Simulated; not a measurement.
Results of a calculation; reference values are marked as such.
Q: Level of theory: scalar-relativistic Kohn-Sham, LB94 model potential, spin-polarised, spherical densities, finite nucleus; open shells are filled with parallel spins first (spin-orbit coupling, left out, can overturn this in heavy ions); Fermi nuclear charge, rms radius of each element as measured or else 0.836 A^(1/3) + 0.57 fm (a radial shooting solver on a logarithmic mesh with Libxc functionals). Response by self-consistent Sternheimer equations with the Hartree and adiabatic LDA kernel, the relativistic mass of each level held fixed and spin-orbit coupling left out. For heavy and open-shell atoms this level of theory can miss by tens of per cent. Rank Th, Ti2+, Zr, B2+, Gd+, Lr, Th+, Bk, Mo, Er+ (NIST ground configurations) by static dipole polarisability, largest first.

A: Lr 164.1, Th 119.6, Zr 92.44, Bk 91.98, Th+ 72.87, Mo 58.19, Gd+ 53.01, Er+ 47.78, B2+ 7.229, Ti2+ 4.442 bohr^3.

Run times: 10 timed runs behind this took 0.27 to 8.8 s of wall time each (median 3.8 s), on one thread (processor not recorded).
